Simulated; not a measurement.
Results at the PBE0-D4/def2-TZVP geometry: LUMO energy (PBE/def2-TZVPP) -2.31 eV; LUMO energy (B3LYP/def2-TZVPP) -1.73 eV; zero-point energy (PBE0-D4/def2-TZVP) 126.3 kJ/mol.

Problem. Which molecule gave them?
A. `FC1NBO1`
B. `[F][Al]1[CH]=[C]1[SiH3]`
C. `OCC[SiH2]Cl`
D. `C=[C]1[GeH2][SnH2]1`

Solution. B. The others give `C=[C]1[GeH2][SnH2]1`: -1.87, -1.22, 155.3; `OCC[SiH2]Cl`: -0.60, 0.06, 235.1; `FC1NBO1`: -0.75, -0.08, 141.3.

B3LYP here is the variant with VWN-RPA as its local correlation; programs differ in this.

Wall times of runs on species here: PBE0-D4/def2-TZVP vibrational analysis (4 runs), 1.7 to 3.6 min each. They ran on 2 to 4 threads of various Arm Neoverse and Intel Xeon processors (where recorded). Some shared hosts; development build.
